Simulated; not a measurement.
The numbers below are computed, except where a source is named.
All-electron atom: Po15+ in [Xe] 4f14 5d1 (the NIST ground configuration).

Level of theory: scalar-relativistic Kohn-Sham, PBEsol, spin-polarised, spherical densities, finite nucleus; open shells are filled with parallel spins first (spin-orbit coupling, left out, can overturn this in heavy ions); Fermi nuclear charge, rms radius 5.5628 fm (a radial shooting solver on a logarithmic mesh with Libxc functionals).

Energy parts (hartree):
part                       energy
total                 -22108.1341
kinetic                25154.3781
electron-nucleus      -54560.5121
Hartree                 7683.7903
exchange-correlation    -385.7903

Orbitals (lengths in bohr, moments of r in powers of bohr; <r^-3> diverges for s and p1/2):
orbital  occ.  eigenvalue (hartree)      <r>       <r^4>  <r^-3>      <r^2>
1s up       1             -3435.416  0.01554   3.139e-07       -  0.0003358
1s down     1             -3435.416  0.01554   3.139e-07       -  0.0003358
2s up       1             -629.2434  0.06540  0.00004481       -   0.005077
2s down     1             -629.2365  0.06540  0.00004481       -   0.005077
2p up       3             -538.6996  0.05968  0.00003776   32560   0.004359
2p down     3             -538.6938  0.05968  0.00003776   32560   0.004359
3s up       1             -160.9726   0.1687    0.001599       -    0.03258
3s down     1             -160.9694   0.1687    0.001599       -    0.03258
3p up       3             -135.1780   0.1710    0.001802    7629    0.03394
3p down     3             -135.1745   0.1710    0.001802    7629    0.03394
3d up       5             -109.6255   0.1550    0.001382   912.5    0.02811
3d down     5             -109.6202   0.1550    0.001382   912.5    0.02811
4s up       1             -45.65756   0.3695     0.03406       -     0.1540
4s down     1             -45.65093   0.3696     0.03406       -     0.1540
4p up       3             -37.18207   0.3944     0.04571    1913     0.1766
4p down     3             -37.17557   0.3944     0.04568    1913     0.1766
4d up       5             -27.60756   0.4122     0.05949   204.5     0.1957
4d down     5             -27.59974   0.4121     0.05940   204.5     0.1956
4f up       7             -17.08407   0.4218     0.08108   43.16     0.2102
4f down     7             -17.07450   0.4215     0.08064   43.20     0.2098
5s up       1             -16.49167   0.7745      0.6158       -     0.6678
5s down     1             -16.44785   0.7735      0.6132       -     0.6662
5p up       3             -13.84381   0.8522      0.9125   454.3     0.8103
5p down     3             -13.79256   0.8513      0.9099   456.4     0.8088
5d up       1             -10.69441   0.9658       1.550   43.65      1.046
5d down     0             -10.63837   0.9655       1.552   43.77      1.046

The highest occupied level is 5d up at -291.01 eV. Summed over all electrons, <r^2> = 14.09 bohr^2, which gives a Langevin (diamagnetic) susceptibility term of -11.2 x 10^-6 cm^3/mol.

Timing: the run behind this took 0.28 s (wall time) on one thread (processor not recorded).
